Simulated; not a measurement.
Results of a calculation; reference values are marked as such.
Es56+, 43 electrons, occupied as [Kr] 4d7 (the NIST ground configuration).

Code: a radial shooting solver on a logarithmic mesh with Libxc functionals. Model: Dirac Kohn-Sham, LB94 model potential, spin-unpolarised, spherical densities, finite nucleus; open shells fill j = l - 1/2 first; Fermi nuclear charge, rms radius 5.85 fm (estimated from 0.836 A^(1/3) + 0.57 fm).

Energy parts (eV):
kinetic: 1118554.42
electron-nucleus: -2135584.19
Hartree: 168505.85
(The LB94 potential has no energy functional, so no total or exchange-correlation energy is given.)

Orbitals (lengths in bohr, moments of r in powers of bohr; r(max) is where P^2 peaks):
orbital  occ.  eigenvalue (eV)      <r>    r(max)       <r^4>  <1/r>
1s1/2       2        -142035.2  0.01219  0.007060   1.308e-07  140.7
2s1/2       2        -29767.05  0.05022   0.04320  0.00001698  36.25
2p1/2       2        -28939.12  0.04014   0.03005   9.417e-06  36.36
2p3/2       4        -23348.22  0.05137   0.03997  0.00002039  24.87
3s1/2       2        -9878.518   0.1302    0.1221   0.0005794  13.18
3p1/2       2        -9495.337   0.1216    0.1123   0.0004806  13.12
3p3/2       4        -8156.288   0.1408    0.1314   0.0008214  10.09
3d3/2       4        -7556.913   0.1208    0.1004   0.0005043  9.967
3d5/2       6        -7295.982   0.1264    0.1054   0.0005840  9.408
4s1/2       2        -4490.098   0.2657    0.2614    0.008913  6.107
4p1/2       2        -4316.430   0.2605    0.2553    0.008537  6.041
4p3/2       4        -3883.208   0.2904    0.2867     0.01288  4.973
4d3/2       4        -3615.214   0.2774    0.2697     0.01144  4.860
4d5/2       3        -3530.538   0.2853    0.2780     0.01268  4.659
5s1/2       0        -2565.609   0.4585    0.4723     0.07441  3.439
5p1/2       0        -2481.697   0.4577    0.4717     0.07529  3.395
5p3/2       0        -2292.859   0.4960    0.5149      0.1030  2.941

The highest occupied level is 4d5/2 at -3530.5 eV. The density falls to 0.001 e/bohr^3 at r = 0.80 bohr. Summed over all electrons, <r^2> = 1.698 bohr^2, which gives a Langevin (diamagnetic) susceptibility term of -1.35 x 10^-6 cm^3/mol.

Time and hardware: the calculation behind this took 0.14 s (wall time) on one thread (processor not recorded).
